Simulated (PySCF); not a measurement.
CaF2, triplet, at a GFN2-xTB geometry (such geometries of metal compounds can be far from the true shape) (a higher spin typed on purpose: for a closed-shell molecule this is an excited state).

Here is a job for PySCF.
```python
from pyscf import gto, scf

mol = gto.Mole()
mol.atom = '''
    Ca    0.01281239   -0.00212415   -0.00478897
    F    -0.25423892    1.49448888   -1.29861581
    F     0.22576693   -1.48976855    1.30925796
'''
mol.basis = 'sto-3g'
mol.spin = 2
mol.verbose = 4
mol.build()

mf = scf.UHF(mol)
mf.kernel()
```

Question: Give the HOMO energy at the level HF/STO-3G (PySCF).

Answer: -2.25 eV

Question: Give the dipole moment at the level HF/STO-3G.

Answer: 0.16 D

Question: What is the computed total energy (HF/STO-3G)?

Answer: -865.846543 Ha

Question: What number of basis functions does HF/STO-3G give?

Answer: 23

Question: Predict the <S^2> from HF/STO-3G.

Answer: 2.001

Question: What nuclear repulsion energy does HF/STO-3G give?

Answer: 106.1661 Eh

These values belong to the state on which the SCF converged, which isn't the lowest triplet: on the way, the SCF passed through a slightly lower energy (-865.846587 Ha at cycle 8).
